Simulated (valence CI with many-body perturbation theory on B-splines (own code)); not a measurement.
**Level structure of At14+**

Computed by relativistic CI+MBPT: three valence electrons over a frozen Dirac-Fock core [Xe] 4f14, a basis of 7 s, 7 p, 8 d, 6 f, 4 g, 1 h functions for each j, with the one-electron correlation potential Σ1, the two-electron term Σ2, the three-electron term Σ3, Breit, model QED; selected CI, second order for the rest, scaled by the run's own slope (own B-spline code, finite nucleus).

No measured spectrum was set against this ion. As an estimate, terms of the open shell hold to 2 to 4 % of their energy, and close levels can change places. Excitations out of the core, of the other parity, are not computed and may begin above about 58.9 eV (a cautious bound); beyond it only levels of the ground parity were kept, without lifetimes.

Levels 1 to 35 of 35, with energies above the lowest level, (5d3/2^3) J=3/2. "Leading %" is the weight of the configuration and term that name the level; weights of strongly mixed levels are sums over their largest components and can fall short. In the jj column 3d3/2^4 stands for four electrons in 3d with j = 3/2. Lifetimes count E1, E2, E3, M1 and M2 decay at the calculated energies, and are blank where another channel may lead or the interval is too uncertain; long ones can be off by a factor of two.

```csv
No.,Configuration,Term,J,E (cm⁻¹),Leading %,Leading jj,Lifetime
1,5d3,4F,3/2,0,60,5d3/2^3 (92 %),
2,5d3,4F,5/2,31695,88,5d3/2^2 5d5/2 (96 %),1.07 ms
3,5d3,4P,3/2,41674,42,5d3/2^2 5d5/2 (94 %),1.19 ms
4,5d3,4F,7/2,44459,51,5d3/2^2 5d5/2 (87 %),23.3 ms
5,5d3,2G,9/2,47226,43,5d3/2^2 5d5/2 (96 %),4.98 s
6,5d3,4P,1/2,48040,63,5d3/2^2 5d5/2 (99 %),3.25 ms
7,5d3,4P,5/2,72659,65,5d3/2^2 5d5/2 (72 %),2.74 ms
8,5d3,2G,7/2,77836,49,5d3/2 5d5/2^2 (92 %),465 μs
9,5d3,4F,9/2,82567,54,5d3/2 5d5/2^2 (91 %),826 μs
10,5d3,4P,3/2,89381,41,5d3/2 5d5/2^2 (98 %),325 μs
11,5d3,2P,1/2,92845,63,5d3/2 5d5/2^2 (99 %),552 μs
12,5d3,2H,11/2,96577,100,5d3/2 5d5/2^2 (100 %),1.77 ms
13,5d3,2D,5/2,99275,59,5d3/2 5d5/2^2 (72 %),787 μs
14,5d3,2F,5/2,105250,44,5d3/2 5d5/2^2 (94 %),988 μs
15,5d3,2F,7/2,109050,86,5d3/2 5d5/2^2 (95 %),1.23 ms
16,5d3,2G,9/2,127130,56,5d5/2^3 (94 %),345 μs
17,5d3,2D,3/2,127930,45,5d3/2 5d5/2^2 (58 %),393 μs
18,5d3,2D,3/2,150730,79,5d5/2^3 (58 %),330 μs
19,5d3,2D,5/2,162390,68,5d5/2^3 (88 %),203 μs
20,5d2 6s,4F,3/2,532080,82,5d3/2^2 6s (96 %),
21,5d2 6s,4F,5/2,537080,49,5d3/2^2 6s (96 %),
22,5d2 6s,4P,1/2,562760,67,5d3/2^2 6s (92 %),
23,5d2 6s,4F,7/2,573070,87,5d3/2 5d5/2 6s (98 %),
24,5d2 6s,4F,5/2,577330,49,5d3/2 5d5/2 6s (96 %),
25,5d2 6s,4P,3/2,588190,77,5d3/2 5d5/2 6s (98 %),
26,5d2 6s,4P,5/2,588480,49,5d3/2 5d5/2 6s (99 %),
27,5d2 6s,4F,9/2,589880,54,5d3/2 5d5/2 6s (87 %),
28,5d2 6s,2P,3/2,595090,45,5d3/2 5d5/2 6s (95 %),
29,5d2 6s,2G,7/2,596020,61,5d3/2 5d5/2 6s (96 %),
30,5d2 6s,2P,1/2,599560,77,5d3/2 5d5/2 6s (96 %),
31,5d2 6s,2G,9/2,625330,54,5d5/2^2 6s (87 %),
32,5d2 6s,2F,7/2,631780,51,5d5/2^2 6s (95 %),
33,5d2 6s,2D,5/2,634230,50,5d5/2^2 6s (99 %),
34,5d2 6s,2P,3/2,640360,52,5d5/2^2 6s (97 %),
35,5d2 6s,2S,1/2,672100,79,5d5/2^2 6s (94 %),
```

The ionisation energy to 5d2 3F_2 of the next ion comes out as 287.78 eV (NIST: 287 ± 3 eV (theoretical)). All 35 levels together are meant to be complete up to 475370 cm⁻¹.

Timing: the calculation behind this took 98 s (wall time) on one thread of Intel Xeon at 2.3 GHz. The host was shared, so the time is rough.
